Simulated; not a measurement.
Consider the cleavage of the Si–B bond: `CB[SiH2]C` + `N[SiH](O)O` → `C[SiH2]N[SiH](O)O` + `BC`.

Isolated molecules relaxed with PBE0-D4/def2-TZVP; ΔE leaves out vibrations. CBS: MP2 limit from def2 TZ/QZ plus the TZ coupled-cluster correction, frozen cores. This one scheme is used for every species. Functionals use def2-TZVPP. B3LYP here is the variant with VWN-RPA as its local correlation; programs differ in this. Each species was taken in one conformer, which may not be the lowest.

`CB[SiH2]C`:

Z-matrix (Å, degrees):
```
C
B 1 1.552
H 1 1.093 2 114.5
H 1 1.091 2 116.4 3 130.5
H 1 1.105 2 103.1 3 -113.5
Si 2 2.018 1 124.7 3 -150.2
H 2 1.202 1 117.9 3 33.1
C 6 1.879 2 114.9 1 1.1
H 6 1.496 2 107.7 1 123.2
H 6 1.495 2 109.0 1 -122.1
H 8 1.092 6 111.3 2 179.3
H 8 1.093 6 110.9 2 -60.5
H 8 1.093 6 110.8 2 59.2
```

`N[SiH](O)O`:

Z-matrix (Å, degrees):
```
Si
O 1 1.639
O 1 1.639 2 116.1
N 1 1.714 2 107.1 3 -119.6
H 1 1.475 2 104.4 3 114.2
H 2 0.959 1 117.1 3 74.9
H 3 0.959 1 117.0 2 -75.2
H 4 1.008 1 119.6 2 171.6
H 4 1.008 1 119.6 2 -46.2
```

`C[SiH2]N[SiH](O)O`:

```xyz
15

C    -1.284   -0.970    2.086
Si   -1.334    0.114    0.568
N     0.252    0.580    0.051
Si    1.010    0.368   -1.463
O     2.473   -0.384   -1.378
O     1.360    1.830   -2.110
H    -0.800   -0.456    2.921
H    -2.297   -1.235    2.402
H    -0.734   -1.894    1.892
H    -1.955   -0.612   -0.570
H    -2.159    1.316    0.880
H     0.766    1.161    0.701
H     0.071   -0.416   -2.297
H     2.490   -1.272   -1.021
H     2.142    1.868   -2.663
```

`BC`:

Z-matrix (Å, degrees):
```
C
B 1 1.548
H 1 1.091 2 115.2
H 1 1.105 2 103.3 3 -114.8
H 1 1.091 2 115.2 3 130.4
H 2 1.199 1 120.9 3 -157.0
H 2 1.199 1 120.9 3 26.7
```

Task: Is it downhill or uphill in electronic energy at CCSD(T)/CBS, and by how much? (An estimate is asked.)

Result: the program gave: Downhill: ΔE = -0.84 eV.

Task: What do these levels give: PBE0-D4, B3LYP-D4, ωB97M-V, PBE, r2SCAN, SCS-MP2/def2-TZVPP? (An estimate is asked.)

Result: The calculation gave: PBE0-D4 -0.72, B3LYP-D4 -0.83, ωB97M-V -0.86, PBE -0.62, r2SCAN -0.77, SCS-MP2/def2-TZVPP -0.92 eV.

Largest T1 diagnostic among the species: 0.011.

In def2-TZVPP, CCSD(T) changes the Hartree–Fock value by +0.16 eV (the triples alone add +0.02 eV) and MP2 changes it by +0.08 eV. From PBE to PBE0 (25 % exact exchange), in def2-TZVPP and without D4, ΔE moves by −0.08 eV. The D4 term adds −0.03 eV with B3LYP and −0.02 eV with PBE0; it sums over pairs of atoms, weighted by their polarisabilities, and B3LYP, whose exchange is more repulsive, gets the larger term.

Wall-clock times of runs on species here (7 to 15 atoms): PBE0-D4/def2-TZVPP single point (4 runs), 1.3 to 13 s each on 2 to 4 threads, plus one NVIDIA H100 GPU for one of the runs; B3LYP-D4/def2-TZVPP single point (4 runs), 2.4 to 11 s each on 2 to 4 threads, plus one NVIDIA H100 GPU for one of the runs; B97M-V/def2-TZVPP single point (2 runs), 3.1 to 6 s each on 2 threads; CCSD(T)/def2-TZVPP single point (4 runs), 2 to 78 s each on 2 to 4 threads, plus one NVIDIA H100 GPU for 2 of the runs; PBE0-D4/def2-TZVP relaxation (4 runs), 12 to 74 s each on 2 to 4 threads, plus one NVIDIA H100 GPU for one of the runs; PBE0-D4/def2-TZVP vibrational analysis (2 runs), 38 s to 1.7 min each on 2 threads. They ran on AMD EPYC 7R13 or Arm Neoverse V2 (where recorded). Some hosts and some GPUs were shared with other jobs. The program was a development build.
